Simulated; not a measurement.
The gradient vanishes at this geometry of [GaH2Cl2]− (point group C2v).

```xyz
5

Ga     0.1924     0.1924     0.0421
H      1.7915     0.0269     0.1989
H      0.0269     1.7915     0.1989
Cl    -2.1406     0.1299    -0.2200
Cl     0.1299    -2.1406    -0.2200
```
Charge -1, spin multiplicity 1.

Minimum or saddle, according to frozen-core MP2/def2-TZVPD, restricted as run?

First-order saddle, 615i cm⁻¹. Harmonic wavenumbers (cm⁻¹): 615i, 173, 186, 304, 609, 722, 975, 1685, 1834. The lowest imaginary mode moves mainly H2, H3. Stepping along it and relaxing lowers the energy by 47.0 kcal/mol: the bonds are kept, in a shape that is tetrahedral (that point against this one: Cl–Ga 2.26 against 2.35 Å; sorted bond angles differing by up to 65°), and the point group is then C2v (minimum).
